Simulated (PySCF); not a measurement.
Geometry (Å), X unknown:
```csv
atom,x,y,z
C1,-1.44,-0.03,0.12
C2,-0.01,0.44,0.23
C3,1.02,-0.66,0.06
X4,0.36,2.03,-1.23
H5,-1.63,-0.49,-0.87
H6,-2.16,0.79,0.26
H7,-1.63,-0.80,0.89
H8,0.15,0.97,1.18
H9,0.86,-1.43,0.83
H10,2.05,-0.28,0.16
H11,0.92,-1.14,-0.93
```

Total charge 0, multiplicity 1, PBE0-D3(BJ)/def2-SVP geometry.

GIAO shieldings of the other atoms, PBE, dyall-v2z on X and pcJ-1 elsewhere, two-component X2C with screened spin–orbit coupling, gas phase (PySCF).

```
              atoms  spin-free (ppm)  with spin–orbit (ppm)
              C1/C3            146.6                  146.5
                 C2            126.8                  157.1
H5/H6/H7/H9/H10/H11            29.67                  29.48
                 H8            27.12                  26.83
```

The difference holds spin–orbit coupling.

Q: What is X, and roughly what is its own shielding with spin–orbit coupling?

A: X is iodine (I); σ = 4579 ppm at X4. The compound is Isopropyl Iodide, C3H7I.

Run times: of two timed runs behind this (PBE/pcJ-1 I:dyall-v2z NMR shielding; inputs of 11 atoms), the shorter needed 38 s of wall time and the longer 2 min, on one thread of Arm Neoverse V1. The hosts were shared with other jobs, which can slow a run.
